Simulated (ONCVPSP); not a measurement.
**How hard is this silicon ONCV potential?**

| Property | Result |
| --- | --- |
| Element | Si (Z = 14) |
| Generator | ONCVPSP 4.0.1 |
| Type | optimised norm-conserving Vanderbilt (ONCV) |
| Functional | LDA (Perdew-Zunger) |
| Relativity | scalar-relativistic |
| Frozen core | [Ne] |
| Valence charge | 4 |
| Reference configuration | 3s2 3p2 |
| Partial waves | 3s: rc 1.50 bohr, ncon 4, nbas 8, qcut 5 1/bohr, 2 projectors, debl 3 Ha; 3p: rc 2.05 bohr, ncon 4, nbas 7, qcut 3.4 1/bohr, 1 projector; d scattering state at 0.44 Ha: rc 1.65 bohr, ncon 4, nbas 7, qcut 6.9 1/bohr, 2 projectors, debl 3.8 Ha |
| Local potential | polynomial inside 1.30 bohr (lpopt 4, dvloc0 -1 Ha) |
| Core correction | none |

Task: For each optimised wave give the share of its norm inside rc, the residual kinetic energy above qcut (Ha) and the cutoffs (Ha) for errors of 10, 1, 0.1 and 0.01 mHa per electron.

Result:

```
         wave  norm inside rc  residual KE  10 mHa  1 mHa  0.1 mHa  0.01 mHa
           3s           0.218      9.4e-05     5.3    8.1     12.3      74.2
s projector 2           0.104      6.7e-03     9.1   85.6    106.1     138.0
           3p           0.302      1.4e-04     2.1    3.2      7.2      29.3
d projector 1           0.245      5.1e-05    11.5   17.5     22.5      52.6
d projector 2           0.163      4.9e-03    21.9   38.6     77.1      88.0
```

The occupied waves need 8.1 Ha and 12 Ha for 1 and 0.1 mHa. The cutoffs count occupied waves only; projector 2 of the s channel, the hardest unoccupied one, needs 86 Ha at the loose tolerance.

Time and hardware: the ONCVPSP run behind this took 2.4 s (wall time) on one thread (processor not recorded).
